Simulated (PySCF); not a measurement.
Species: C₃H₅O₃S₂ (charge -1).
Atom-mapped SMILES: `[CH3:1][S:2]/[CH:3]=[CH:4]/[S:5](=[O:6])(=[O:7])[O-:8]` (hydrogens: H9, H10, H11 on C1; H12 on C3; H13 on C4)

Structure optimised with GFN2-xTB, isolated species.

List the bond lengths, angles and torsions at this level.

```csv
bond,length (Å),order
C1–S2,1.822,single
S2–C3,1.777,single
C3=C4,1.307,double
C4–S5,1.819,single
"S5=O6, S5=O7, S5–O8",1.461,double/single
"C1–H9, C1–H10, C1–H11",1.086,single
C3–H12,1.079,single
C4–H13,1.073,single
```

Bonds in one row agree within 0.01 Å and their mean is given. Orders are formal, as drawn. A selection of angles:
```csv
angle,degrees
S2–C1–H9,109.2
S2–C1–H10,107.5
H9–C1–H10,110.2
C1–S2–C3,98.6
S2–C3–C4,127.8
S2–C3–H12,113.5
C4–C3–H12,118.7
C3–C4–S5,115.1
C3–C4–H13,127.2
S5–C4–H13,117.8
C4–S5–O6,103.9
C4–S5–O7,104.8
O6–S5–O7,114.1
```

Dihedral angles: C1–S2–C3–C4 -179° (antiperiplanar); S2–C3–C4–S5 180° (antiperiplanar); C3–C4–S5–O6 -118° (anticlinal). The mirror-image conformer, all signs reversed, is as good.

C3 (alkene CH carbon) is planar (angles 127.8°, 118.7° and 113.5°, sum 360.0°, 0.00 Å off the plane of its three neighbours). The 3 C–S bonds span 1.777 Å (S2–C3, drawn single) to 1.822 Å (C1–S2, drawn single), a spread of 0.045 Å. All 3 O–S bonds measure 1.460 to 1.462 Å. C4 (alkene CH carbon) is planar (angles 127.2°, 117.8° and 115.1°, sum 360.0°, 0.00 Å off the plane of its three neighbours). Of the pairs four or more bonds apart, O7···H12 is among the closest relative to their van der Waals radii: 2.20 Å, 81 % of the sum of Bondi's values. S5 (sulfonyl sulfur) is distorted tetrahedral (angles from 103.9° to 114.2°).

Point group: near Cs, missed by 0.12 Å at most; the miss may be what the optimiser left on a soft mode. Stationary, but not proved a minimum.

These are computed values.

The TDDFT wB97X-D/def2-SVPD run behind this (13 atoms in its input) took 54 s (wall time) on one thread (processor not recorded).
